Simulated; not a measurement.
**Nudged elastic band run: BF$_{3}$H$_{3}$N**

input.yaml

```yaml
crystal:
  periodic: [false, false, false]
  atoms:
    - { symbol: B, position_ang: [0.026094, -0.117107, 0.167224] }
    - { symbol: F, position_ang: [-0.061306, 0.691285, 1.280043] }
    - { symbol: F, position_ang: [1.219003, -0.023978, -0.516738] }
    - { symbol: F, position_ang: [-1.095644, -0.113443, -0.633528] }
    - { symbol: "N", position_ang: [0.054448, -1.698354, 0.816829] }
    - { symbol: H, position_ang: [-0.439922, -2.347733, 0.189898] }
    - { symbol: H, position_ang: [1.026257, -2.018722, 0.926809] }
    - { symbol: H, position_ang: [-0.40533, -1.711447, 1.737465] }
basis:
  gaussian: { orbitals: def2-SVP }
hamiltonian:
  xc: pbe
neb:
  order_check: false
  images: 7
  f_tol: 0.05
  max_iterations: 60
  final_atoms:
    - { symbol: B, position_ang: [0.13559989, -0.5677692, -0.31807486] }
    - { symbol: F, position_ang: [-0.41077128, 0.23884509, 2.2160586] }
    - { symbol: F, position_ang: [1.25333247, 0.13212183, -0.50805704] }
    - { symbol: F, position_ang: [-0.9940713, -0.16467154, -0.89830623] }
    - { symbol: "N", position_ang: [0.15284637, -1.75257311, 0.48366735] }
    - { symbol: H, position_ang: [-0.6258034, -2.41199792, 0.42964401] }
    - { symbol: H, position_ang: [1.04491241, -2.19136123, 0.71975974] }
    - { symbol: H, position_ang: [-0.23244516, -0.62209293, 1.84331043] }
  initial_path:
    images:
      - { positions_ang: [[0.026094, -0.117107, 0.167224], [-0.061306, 0.691285, 1.280043], [1.219003, -0.023978, -0.516738], [-1.095644, -0.113443, -0.633528], [0.054448, -1.698354, 0.816829], [-0.439922, -2.347733, 0.189898], [1.026257, -2.018722, 0.926809], [-0.40533, -1.711447, 1.737465]] }
      - { positions_ang: [[0.01631845, -0.08991055, 0.12194411], [-0.05592171, 0.52231781, 1.37396257], [1.19930783, -0.01581121, -0.55150472], [-1.10800466, -0.09610575, -0.64806685], [0.06458793, -1.71164068, 0.76163496], [-0.4292614, -2.39297809, 0.1598462], [0.93201596, -2.0073266, 1.06312832], [-0.29544241, -1.54804393, 1.6870574]] }
      - { positions_ang: [[0.0065429, -0.06271409, 0.07666422], [-0.05053742, 0.35335061, 1.46788214], [1.17961267, -0.00764442, -0.58627144], [-1.12036532, -0.07876851, -0.66260569], [0.07472786, -1.72492736, 0.70644092], [-0.4186008, -2.43822317, 0.12979441], [0.83777493, -1.99593119, 1.19944764], [-0.18555481, -1.38464086, 1.6366498]] }
      - { positions_ang: [[-0.00323266, -0.03551764, 0.03138433], [-0.04515312, 0.18438342, 1.56180171], [1.1599175, 0.00052236, -0.62103816], [-1.13272598, -0.06143126, -0.67714454], [0.08486779, -1.73821404, 0.65124688], [-0.4079402, -2.48346826, 0.09974261], [0.74353389, -1.98453579, 1.33576696], [-0.07566722, -1.2212378, 1.58624221]] }
      - { positions_ang: [[-0.01300821, -0.00832118, -0.01389556], [-0.03976883, 0.01541622, 1.65572128], [1.14022234, 0.00868915, -0.65580488], [-1.14508664, -0.04409402, -0.69168339], [0.09500772, -1.75150072, 0.59605285], [-0.39727961, -2.52871334, 0.06969082], [0.64929286, -1.97314039, 1.47208627], [0.03422037, -1.05783473, 1.53583461]] }
      - { positions_ang: [[0.02414382, -0.14818319, -0.08994039], [-0.13251944, 0.07127344, 1.79580561], [1.16849987, 0.03954732, -0.61886792], [-1.1073328, -0.0742384, -0.7433391], [0.10946738, -1.75176882, 0.56795647], [-0.45441055, -2.49953448, 0.15967912], [0.74819775, -2.0276956, 1.28400464], [-0.03244601, -0.94889928, 1.61270356]] }
      - { positions_ang: [[0.06129584, -0.28804519, -0.16598521], [-0.22527006, 0.12713065, 1.93588994], [1.1967774, 0.07040549, -0.58193096], [-1.06957897, -0.10438278, -0.79499481], [0.12392704, -1.75203691, 0.5398601], [-0.5115415, -2.47035563, 0.24966741], [0.84710263, -2.08225081, 1.09592301], [-0.09911239, -0.83996383, 1.68957252]] }
      - { positions_ang: [[0.09844787, -0.42790719, -0.24203004], [-0.31802067, 0.18298787, 2.07597427], [1.22505493, 0.10126366, -0.544994], [-1.03182513, -0.13452716, -0.84665052], [0.13838671, -1.75230501, 0.51176373], [-0.56867245, -2.44117677, 0.33965571], [0.94600752, -2.13680602, 0.90784137], [-0.16577878, -0.73102838, 1.76644148]] }
      - { positions_ang: [[0.13559989, -0.5677692, -0.31807486], [-0.41077128, 0.23884509, 2.2160586], [1.25333247, 0.13212183, -0.50805704], [-0.9940713, -0.16467154, -0.89830623], [0.15284637, -1.75257311, 0.48366735], [-0.6258034, -2.41199792, 0.42964401], [1.04491241, -2.19136123, 0.71975974], [-0.23244516, -0.62209293, 1.84331043]] }
```

Launched with:

```bash
$ dft run input.yaml --threads 2 --pin off --max-ram 3072MiB --backend cpu --events-out ev --progress --plain --runs-dir out
```

Output, in part (warnings, iteration lines, the closing report on the highest movable image, with atoms numbered from 0):

```
NEB end point (image 0): max|allowed force component| = 1.699e-2 eV/Å (the criterion of neb.relax_end_points is 1.000e-2)
NEB end point (image 8): max|allowed force component| = 8.753e-3 eV/Å (the criterion of neb.relax_end_points is 1.000e-2)
NEB iter   1: max|band force component| = 6.632e0 eV/Å  barrier→ = 4.9977 eV  barrier← = 3.8604 eV  Δτ_max = 0.2000 Å  (235 SCF iters)
NEB iter   2: max|band force component| = 3.244e0 eV/Å  barrier→ = 2.9171 eV  barrier← = 1.7798 eV  Δτ_max = 0.1999 Å  (225 SCF iters)
NEB iter   3: max|band force component| = 2.467e0 eV/Å  barrier→ = 1.6582 eV  barrier← = 0.5209 eV  Δτ_max = 0.1997 Å  (217 SCF iters)
NEB iter   4: max|band force component| = 1.746e0 eV/Å  barrier→ = 1.4722 eV  barrier← = 0.3349 eV  Δτ_max = 0.1957 Å  (210 SCF iters)
NEB iter   5: max|band force component| = 1.176e0 eV/Å  barrier→ = 1.3604 eV  barrier← = 0.2231 eV  Δτ_max = 0.1958 Å  (201 SCF iters)
NEB iter   6: max|band force component| = 7.062e-1 eV/Å  barrier→ = 1.3279 eV  barrier← = 0.1906 eV  Δτ_max = 0.1038 Å  (214 SCF iters)
NEB iter   7: max|band force component| = 3.951e-1 eV/Å  barrier→ = 1.3226 eV  barrier← = 0.1853 eV  CI = image 5  Δτ_max = 0.0395 Å  (191 SCF iters)
NEB iter   8: max|band force component| = 1.696e-1 eV/Å  barrier→ = 1.3331 eV  barrier← = 0.1958 eV  CI = image 5  Δτ_max = 0.0244 Å  (193 SCF iters)
NEB iter   9: max|band force component| = 1.047e-1 eV/Å  barrier→ = 1.3339 eV  barrier← = 0.1966 eV  CI = image 5  Δτ_max = 0.0081 Å  (196 SCF iters)
NEB iter  10: max|band force component| = 4.482e-2 eV/Å  barrier→ = 1.3336 eV  barrier← = 0.1963 eV  CI = image 5  Δτ_max = 0.0000 Å  (369 SCF iters)
Total energy: -10351.62876940 eV, -380.4153406894 hartree
Atom 0 at     0.076535    -0.419418    -0.022778 Å, force     0.009353     0.042066     0.004912 eV/Å
Atom 1 at    -0.315704     0.276651     1.619899 Å, force    -0.004360     0.006948    -0.004036 eV/Å
Atom 2 at     1.255168     0.143438    -0.340831 Å, force    -0.016670    -0.017463    -0.000661 eV/Å
Atom 3 at    -1.007064    -0.133598    -0.764635 Å, force     0.008869    -0.010644     0.002862 eV/Å
Atom 4 at     0.110548    -1.762594     0.677253 Å, force    -0.006309    -0.022809    -0.005744 eV/Å
Atom 5 at    -0.623438    -2.424821     0.406679 Å, force     0.002707    -0.002638    -0.005566 eV/Å
Atom 6 at     1.023981    -2.226319     0.709875 Å, force     0.000629     0.001483    -0.000435 eV/Å
Atom 7 at    -0.196426    -0.792837     1.682539 Å, force     0.005781     0.003057     0.008668 eV/Å
Dipole moment:     0.064206    -0.791761     0.169035 e Å
```

It converged. A vibrational analysis at the climbing image gives one clearly imaginary mode, 509i cm⁻¹: a first-order saddle point. The orbitals stay closed-shell, which can raise the energy where a bond breaks towards radicals; this wasn't checked here.

Final band (atoms are numbered from 1 in the order of the input):

```
image  path coordinate (Å)  energy (eV)  B1–F2 (Å)  N5–H8 (Å)  F2–H8 (Å)
    0                 0.00         0.00       1.38       1.03       2.47
    1                 0.33         0.01       1.38       1.03       2.43
    2                 0.67         0.04       1.39       1.03       2.18
    3                 1.00         0.28       1.43       1.04       1.76
    4                 1.34         0.93       1.58       1.17       1.37
    5                 1.67         1.33       1.83       1.43       1.08
    6                 1.95         1.24       2.13       1.64       0.99
    7                 2.23         1.16       2.45       1.78       0.96
    8                 2.52         1.14       2.71       1.81       0.95
```

Time of the run: 84 s on 2 threads of Arm Neoverse V1, with other jobs on the host, peak memory 0.12 GiB.
